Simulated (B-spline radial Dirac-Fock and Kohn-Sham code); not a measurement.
# Two-hole binding energies of Cm⁴⁴⁺

System: Cm⁴⁴⁺, [Kr] 4d10 4f6.

Method: ΔSCF Dirac-Fock with Breit, self-energy and vacuum polarisation, finite nucleus, configuration average. Computed with a radial finite-basis atomic code. U is the two-hole binding energy less the two single-hole energies, the effective repulsion of the holes after relaxation. Each two-hole energy is an average over J within one jj subconfiguration.

```tsv
holes	E(a) (eV)	E(b) (eV)	E(ab) (eV)	U (eV)
1s⁻¹ 3p1/2⁻¹	130132.7	7803.0	138194.1	258.4
1s⁻¹ 3p3/2⁻¹	130132.7	6690.0	137029.1	206.4
1s⁻¹ 3d3/2⁻¹	130132.7	6082.1	136417.4	202.7
1s⁻¹ 3d5/2⁻¹	130132.7	5864.2	136188.3	191.4
2p1/2⁻²	25544.4	25544.4	51605.9	517.2
2s⁻¹ 2p3/2⁻¹	26421.9	20859.8	47625.3	343.7
2s⁻¹ 3p1/2⁻¹	26421.9	7803.0	34425.3	200.5
2p1/2⁻¹ 3s⁻¹	25544.4	8197.6	33934.6	192.6
2p1/2⁻¹ 3d5/2⁻¹	25544.4	5864.2	31600.4	191.9
2p3/2⁻¹ 3s⁻¹	20859.8	8197.6	?	?
2p3/2⁻¹ 3d5/2⁻¹	20859.8	5864.2	26909.3	185.4
3p3/2⁻²	6690.0	6690.0	13514.9	135.0
4d3/2⁻²	2590.8	2590.8	5254.0	72.4
4d3/2⁻¹ 4d5/2⁻¹	2590.8	2527.8	5191.0	72.3
```

Task: Give the missing two-hole energy and U.

Result: E(ab) = 29242.7 eV and U = 185.3 eV.
